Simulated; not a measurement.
The numbers below are computed, except where a source is named.
All-electron atom: Np I in [Hg] 5f4 6p5 6d1 7s2 7d1 (not the ground configuration).

Level of theory: Dirac Kohn-Sham, PBEsol, spin-unpolarised, spherical densities, point nucleus; open shells are shared between the two j in proportion to 2j + 1 (a radial shooting solver on a logarithmic mesh with Libxc functionals).

Energy parts (eV):
| part | energy |
|---|---|
| total | -785629.28 |
| kinetic | 970074.14 |
| electron-nucleus | -2034393.72 |
| Hartree | 291777.49 |
| exchange-correlation | -13087.19 |

Orbitals (lengths in bohr, moments of r in powers of bohr; r(max) is where P^2 peaks; r(90%) holds 90 % of the orbital's charge):
orbital,occ.,eigenvalue (eV),r(90%),<r^4>,r(max),<r^2>
1s1/2,2,-118909.0,0.0249,1.845e-07,0.007953,0.0002535
2s1/2,2,-22304.99,0.0880,0.00002491,0.04772,0.003729
2p1/2,2,-21510.78,0.0762,0.00001422,0.03397,0.002566
2p3/2,4,-17470.67,0.0899,0.00002736,0.04304,0.003730
3s1/2,2,-5656.304,0.214,0.0008862,0.1348,0.02414
3p1/2,2,-5296.435,0.206,0.0007509,0.1247,0.02167
3p3/2,4,-4362.872,0.232,0.001209,0.1427,0.02779
3d3/2,4,-3797.480,0.207,0.0007631,0.1097,0.02082
3d5/2,6,-3609.286,0.214,0.0008740,0.1144,0.02244
4s1/2,2,-1456.557,0.450,0.01790,0.2999,0.1117
4p1/2,2,-1294.186,0.453,0.01820,0.2958,0.1114
4p3/2,4,-1049.358,0.505,0.02805,0.3306,0.1387
4d3/2,4,-792.1216,0.512,0.02925,0.3182,0.1377
4d5/2,6,-747.2726,0.527,0.03294,0.3281,0.1464
4f5/2,6,-408.9324,0.534,0.03450,0.2783,0.1392
4f7/2,8,-397.1339,0.542,0.03655,0.2826,0.1434
5s1/2,2,-331.8100,0.922,0.3191,0.6213,0.4771
5p1/2,2,-268.2948,0.966,0.3822,0.6388,0.5176
5p3/2,4,-209.4379,1.08,0.5945,0.7110,0.6451
5d3/2,4,-116.7272,1.23,0.9974,0.7665,0.8132
5d5/2,6,-107.9731,1.27,1.137,0.7901,0.8677
5f5/2,1.71429,-11.6945,2.14,9.987,1.007,2.175
5f7/2,2.28571,-10.6800,2.20,11.35,1.026,2.302
6s1/2,2,-56.7482,2.03,7.421,1.316,2.280
6p1/2,1.66667,-38.0421,2.28,11.83,1.431,2.835
6p3/2,3.33333,-28.0442,2.62,20.46,1.621,3.710
6d3/2,0.4,-7.5080,4.02,112.6,2.161,8.153
6d5/2,0.6,-6.7696,4.21,136.4,2.258,8.956
7s1/2,2,-8.0084,5.08,292.2,3.169,14.09
7p1/2,0,-4.3504,6.38,729.6,3.780,21.57
7p3/2,0,-3.2391,7.56,1411,4.318,29.61
7d3/2,0.4,-0.7325,15.9,27190,9.988,135.2
7d5/2,0.6,-0.7061,16.2,29370,10.27,141.2

The highest occupied level is 7d5/2 at -0.706 eV. The configuration is held as typed, so some empty levels lie below it. Summed over all electrons, <r^2> = 224.2 bohr^2, which gives a Langevin (diamagnetic) susceptibility term of -178 x 10^-6 cm^3/mol.

The run behind this took 0.43 s of wall time on one thread (processor not recorded).
